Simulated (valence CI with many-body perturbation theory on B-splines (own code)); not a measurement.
E1 line list for Md⁸⁵⁺

Calculated by configuration interaction combined with many-body perturbation theory (CI+MBPT): six valence electrons over a frozen Dirac-Fock core [Ne], a basis of 9 s, 9 p, 8 d, 6 f, 3 g, 1 h functions for each j, with the one-electron correlation potential Σ1 (screened to all orders), the two-electron term Σ2, the three-electron term Σ3, Breit, model QED; selected single and double excitations, second order for the rest, scaled by the run's own slope (own B-spline code, finite nucleus).

The last digits are not significant, and no measured levels were compared; by estimate large intervals hold to a few tenths of a per cent, small ones and those within an open d or f shell to about a per cent. Among the levels kept, up to 1400 cm⁻¹ of a level comes from second order outside the variational space, and about a tenth of that is noise between levels of different J, which matters for small intervals.

Lines 1 to 50 of 198 in falling wavelength, among levels below 2410.9 eV, chosen from the strongest by gf and those to the six lowest levels. Wavelengths and rates use the calculated energies. Electric multipoles are in the length gauge with retardation, E1 and E2 with the static RPA response of the core. Weak lines are less certain than strong ones. Lines between different terms over intervals too small for the method are left out, as are lines whose strength nearly cancels. The highest levels of a list are the least certain.

Levels are named by their leading jj configuration (3d3/2^4 stands for four electrons in 3d with j = 3/2), which in mixed levels can hold well under half, so a name can repeat and another be missing. Letters in brackets count levels of one name in rising energy.

| λ vac (nm) | Upper | Lower | A (s⁻¹) | S (a.u.) |
| --- | --- | --- | --- | --- |
| 6.559 | (3s 3p1/2^2 3p3/2^2 3d3/2) J=2 [a] | (3s^2 3p1/2 3p3/2^2 3d3/2) J=1 [d] | 7.01e+08 | 4.88e-04 |
| 5.601 | (3s 3p1/2^2 3p3/2^2 3d3/2) J=2 [a] | (3s^2 3p1/2 3p3/2^2 3d3/2) J=2 [c] | 1.50e+09 | 6.51e-04 |
| 5.417 | (3s 3p1/2^2 3p3/2^2 3d3/2) J=1 [b] | (3s^2 3p1/2 3p3/2^2 3d3/2) J=1 [d] | 2.25e+09 | 5.30e-04 |
| 5.255 | (3s 3p1/2^2 3p3/2^2 3d3/2) J=3 [a] | (3s^2 3p1/2 3p3/2^2 3d3/2) J=2 [c] | 7.15e+09 | 3.58e-03 |
| 4.947 | (3s 3p1/2^2 3p3/2^2 3d3/2) J=1 [b] | (3s^2 3p1/2 3p3/2^2 3d3/2) J=1 [c] | 2.87e+09 | 5.15e-04 |
| 4.916 | (3s 3p1/2^2 3p3/2^2 3d3/2) J=3 [a] | (3s^2 3p1/2 3p3/2^2 3d3/2) J=3 [b] | 2.22e+09 | 9.12e-04 |
| 4.807 | (3s 3p1/2^2 3p3/2^2 3d3/2) J=2 [b] | (3s^2 3p1/2 3p3/2^2 3d3/2) J=1 [d] | 6.88e+09 | 1.89e-03 |
| 4.805 | (3s 3p1/2^2 3p3/2^2 3d3/2) J=4 | (3s^2 3p1/2 3p3/2^2 3d3/2) J=3 [b] | 1.90e+10 | 9.39e-03 |
| 4.747 | (3s 3p1/2^2 3p3/2^2 3d3/2) J=1 [b] | (3s^2 3p1/2 3p3/2^2 3d3/2) J=2 [c] | 2.58e+09 | 4.08e-04 |
| 4.630 | (3s 3p1/2^2 3p3/2^2 3d3/2) J=0 | (3s^2 3p1/2 3p3/2^2 3d3/2) J=1 [c] | 1.03e+10 | 5.06e-04 |
| 4.522 | (3s 3p1/2^2 3p3/2^2 3d3/2) J=3 [a] | (3s^2 3p1/2 3p3/2^2 3d3/2) J=2 [b] | 1.06e+09 | 3.39e-04 |
| 4.438 | (3s 3p1/2^2 3p3/2^2 3d3/2) J=3 [b] | (3s^2 3p1/2 3p3/2^2 3d3/2) J=2 [c] | 1.21e+09 | 3.64e-04 |
| 4.434 | (3s 3p1/2^2 3p3/2^2 3d3/2) J=2 [b] | (3s^2 3p1/2 3p3/2^2 3d3/2) J=1 [c] | 1.76e+10 | 3.78e-03 |
| 4.388 | (3s^2 3p1/2 3p3/2 3d3/2^2) J=2 | (3s^2 3p1/2 3p3/2^2 3d3/2) J=3 [b] | 2.42e+09 | 5.06e-04 |
| 4.280 | (3s 3p1/2^2 3p3/2^2 3d3/2) J=2 [c] | (3s^2 3p1/2 3p3/2^2 3d3/2) J=1 [d] | 1.42e+10 | 2.75e-03 |
| 4.272 | (3s 3p1/2^2 3p3/2^2 3d3/2) J=2 [b] | (3s^2 3p1/2 3p3/2^2 3d3/2) J=2 [c] | 7.79e+09 | 1.50e-03 |
| 4.251 | (3s 3p1/2^2 3p3/2^2 3d3/2) J=2 [a] | (3s^2 3p1/2 3p3/2^2 3d3/2) J=3 [a] | 6.40e+09 | 1.21e-03 |
| 4.199 | (3s 3p1/2^2 3p3/2^3) J=2 | (3s^2 3p1/2 3p3/2^3) J=2 | 2.61e+10 | 4.77e-03 |
| 4.193 | (3s 3p1/2^2 3p3/2^2 3d3/2) J=3 [b] | (3s^2 3p1/2 3p3/2^2 3d3/2) J=3 [b] | 7.97e+09 | 2.03e-03 |
| 4.192 | (3s 3p1/2^2 3p3/2^2 3d3/2) J=1 [a] | (3s^2 3p1/2 3p3/2^2 3d3/2) J=1 [b] | 1.92e+10 | 2.09e-03 |
| 4.166 | (3s 3p1/2^2 3p3/2^2 3d3/2) J=3 [a] | (3s^2 3p1/2 3p3/2^2 3d3/2) J=4 | 4.57e+09 | 1.14e-03 |
| 4.140 | (3s 3p1/2^2 3p3/2^2 3d3/2) J=1 [b] | (3s^2 3p1/2 3p3/2^2 3d3/2) J=2 [b] | 3.17e+09 | 3.33e-04 |
| 4.103 | (3s 3p1/2^2 3p3/2^2 3d3/2) J=2 [a] | (3s^2 3p1/2 3p3/2^2 3d3/2) J=2 [a] | 3.22e+10 | 5.50e-03 |
| 4.088 | (3s^2 3p1/2 3p3/2 3d3/2^2) J=3 | (3s^2 3p1/2 3p3/2^2 3d3/2) J=2 [c] | 2.78e+09 | 6.57e-04 |
| 4.086 | (3s 3p1/2^2 3p3/2^2 3d3/2) J=4 | (3s^2 3p1/2 3p3/2^2 3d3/2) J=4 | 3.24e+10 | 9.81e-03 |
| 4.072 | (3s^2 3p1/2 3p3/2 3d3/2^2) J=2 | (3s^2 3p1/2 3p3/2^2 3d3/2) J=2 [b] | 6.85e+09 | 1.14e-03 |
| 4.062 | (3s 3p1/2^2 3p3/2^2 3d3/2) J=1 [a] | (3s^2 3p1/2 3p3/2^2 3d3/2) J=0 | 1.42e+10 | 1.41e-03 |
| 4.060 | (3s 3p1/2^2 3p3/2^2 3d3/2) J=1 [c] | (3s^2 3p1/2 3p3/2^2 3d3/2) J=1 [c] | 2.12e+10 | 2.10e-03 |
| 4.048 | (3s 3p1/2^2 3p3/2^2 3d3/2) J=3 [a] | (3s^2 3p1/2 3p3/2^2 3d3/2) J=3 [a] | 3.51e+10 | 8.04e-03 |
| 4.031 | (3s 3p1/2^2 3p3/2^2 3d3/2) J=1 [a] | (3s^2 3p1/2 3p3/2^2 3d3/2) J=2 [a] | 1.86e+10 | 1.80e-03 |
| 4.030 | (3s 3p1/2^2 3p3/2^3) J=2 | (3s^2 3p1/2 3p3/2^3) J=1 | 4.34e+10 | 7.00e-03 |
| 3.973 | (3s 3p1/2^2 3p3/2^2 3d3/2) J=4 | (3s^2 3p1/2 3p3/2^2 3d3/2) J=3 [a] | 1.76e+10 | 4.91e-03 |
| 3.971 | (3s^2 3p1/2 3p3/2^2 3d3/2) J=1 [a] | (3s^2 3p1/2 3p3/2^3) J=2 | 2.22e+10 | 2.06e-03 |
| 3.940 | (3s 3p1/2^2 3p3/2^2 3d3/2) J=2 [a] | (3s^2 3p1/2 3p3/2^2 3d3/2) J=1 [a] | 3.92e+10 | 5.92e-03 |
| 3.926 | (3s^2 3p1/2 3p3/2 3d3/2^2) J=1 | (3s^2 3p1/2 3p3/2^2 3d3/2) J=2 [b] | 7.73e+10 | 6.93e-03 |
| 3.924 | (3s 3p1/2^2 3p3/2^2 3d3/2) J=1 [c] | (3s^2 3p1/2 3p3/2^2 3d3/2) J=2 [c] | 1.27e+10 | 1.14e-03 |
| 3.914 | (3s 3p1/2^2 3p3/2^2 3d3/2) J=3 [a] | (3s^2 3p1/2 3p3/2^2 3d3/2) J=2 [a] | 2.66e+10 | 5.52e-03 |
| 3.903 | (3s 3p1/2^2 3p3/2^2 3d3/2) J=3 [b] | (3s^2 3p1/2 3p3/2^2 3d3/2) J=2 [b] | 4.45e+09 | 9.13e-04 |
| 3.880 | (3s^2 3p1/2 3p3/2 3d3/2^2) J=3 | (3s^2 3p1/2 3p3/2^2 3d3/2) J=3 [b] | 2.04e+10 | 4.12e-03 |
| 3.874 | (3s 3p1/2^2 3p3/2^2 3d3/2) J=1 [a] | (3s^2 3p1/2 3p3/2^2 3d3/2) J=1 [a] | 1.30e+10 | 1.12e-03 |
| 3.871 | (3s^2 3p1/2 3p3/2 3d3/2^2) J=4 | (3s^2 3p1/2 3p3/2^2 3d3/2) J=3 [b] | 9.62e+09 | 2.48e-03 |
| 3.851 | (3s 3p1/2^2 3p3/2^2 3d3/2) J=2 [c] | (3s^2 3p1/2 3p3/2^2 3d3/2) J=2 [c] | 2.75e+10 | 3.88e-03 |
| 3.819 | (3s^2 3p1/2 3p3/2^2 3d3/2) J=1 [a] | (3s^2 3p1/2 3p3/2^3) J=1 | 1.94e+10 | 1.60e-03 |
| 3.818 | (3s^2 3p1/2 3p3/2^2 3d3/2) J=2 [a] | (3s^2 3p1/2 3p3/2^3) J=2 | 1.14e+10 | 1.56e-03 |
| 3.774 | (3s 3p1/2^2 3p3/2^2 3d3/2) J=2 [b] | (3s^2 3p1/2 3p3/2^2 3d3/2) J=2 [b] | 5.34e+10 | 7.09e-03 |
| 3.755 | (3s 3p1/2^2 3p3/2^2 3d3/2) J=1 [b] | (3s^2 3p1/2 3p3/2^2 3d3/2) J=1 [b] | 2.59e+10 | 2.03e-03 |
| 3.699 | (3s^2 3p1/2 3p3/2^2 3d3/2) J=3 [a] | (3s^2 3p1/2 3p3/2^3) J=2 | 9.68e+09 | 1.69e-03 |
| 3.699 | (3s^2 3p1/2 3p3/2 3d3/2^2) J=2 | (3s^2 3p1/2 3p3/2^2 3d3/2) J=1 [b] | 6.87e+09 | 8.58e-04 |
| 3.684 | (3s^2 3p1/2 3p3/2^2 3d3/2) J=1 [b] | (3s^2 3p1/2 3p3/2^3) J=2 | 1.07e+11 | 7.90e-03 |
| 3.684 | (3s^2 3p1/2 3p3/2 3d3/2^2) J=2 | (3s^2 3p1/2 3p3/2^2 3d3/2) J=3 [a] | 5.50e+10 | 6.78e-03 |

Timing: the calculation behind this took 7.6 min (wall time) on one thread of Intel Xeon at 2.3 GHz. The host was shared with other jobs.
